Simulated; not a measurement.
def2 core potentials replace the inner electrons of In.

B3LYP has the VWN-RPA correlation part, as in Gaussian. 

InSi28H36 (central Si replaced) (charge 0, multiplicity 2)

Level of theory: the program with B3LYP-D3(BJ)/def2-SVP // PBE-D3(BJ)/def2-SVP.

```json
{
  "highest_occupied_spin_orbital": "-6.28 eV",
  "dipole_moment": "1.01 D",
  "total_energy": "-8316.2260 Ha",
  "cost": "around 50 core-minutes (rough)"
}
```

```xyz
65

In    -0.0024     0.0031     0.2154
Si    -1.5304    -1.5286     1.5683
Si    -1.3777     1.3749    -1.5749
Si     1.3759    -1.3739    -1.5724
Si     1.5311     1.5271     1.5680
Si    -2.7983    -2.7918     0.0438
Si    -2.7658    -0.0557    -2.8154
Si    -2.7901    -0.0268     2.8657
Si    -2.6346     2.6327     0.0029
Si    -0.0542    -2.7623    -2.8117
Si    -0.0306    -2.7951     2.8611
Si     0.0549     2.7642    -2.8126
Si     0.0316     2.7938     2.8608
Si     2.6344    -2.6335     0.0019
Si     2.7647     0.0561    -2.8121
Si     2.7919     0.0261     2.8651
Si     2.7968     2.7929     0.0439
Si    -4.0747    -1.4939    -1.4679
Si    -4.0318     1.4181     1.4741
Si    -1.5010    -4.0675    -1.4695
Si    -1.5071    -1.5087    -4.1822
Si    -1.4620     1.4685     4.1341
Si    -1.4182     4.0322     1.4704
Si     1.4167    -4.0323     1.4679
Si     1.4663    -1.4721     4.1324
Si     1.5105     1.5100    -4.1808
Si     1.4972     4.0701    -1.4657
Si     4.0316    -1.4220     1.4744
Si     4.0746     1.4953    -1.4670
H     -3.7557    -3.7485     0.7207
H     -3.6906     0.7673    -3.6862
H     -3.7443    -0.7134     3.8177
H     -3.5300     3.5263    -0.8358
H      0.7721    -3.6875    -3.6789
H     -0.7180    -3.7510     3.8110
H     -0.7679     3.6907    -3.6817
H      0.7208     3.7504     3.8087
H      3.5257    -3.5252    -0.8426
H      3.6872    -0.7715    -3.6808
H      3.7463     0.7120     3.8175
H      3.7516     3.7510     0.7225
H     -4.6938    -2.4811    -2.4314
H     -5.2002    -0.7481    -0.8049
H     -5.1499     0.7168     0.7528
H     -4.6513     2.4744     2.3603
H     -2.4886    -4.6760    -2.4397
H     -0.7636    -5.2008    -0.8105
H     -2.4692    -2.4761    -4.8298
H     -0.7734    -0.7750    -5.2723
H     -2.4397     2.4474     4.7449
H     -0.7618     0.7707     5.2689
H     -2.4730     4.6491     2.3604
H     -0.7219     5.1523     0.7473
H      0.7160    -5.1448     0.7376
H      2.4702    -4.6581     2.3535
H      0.7662    -0.7733     5.2663
H      2.4447    -2.4500     4.7437
H      0.7820     0.7769    -5.2747
H      2.4775     2.4762    -4.8236
H      0.7565     5.1975    -0.8002
H      2.4839     4.6872    -2.4315
H      4.6537    -2.4773     2.3598
H      5.1468    -0.7206     0.7490
H      5.2001     0.7498    -0.8038
H      4.6927     2.4813    -2.4323
```
Charge 0, spin multiplicity 2.
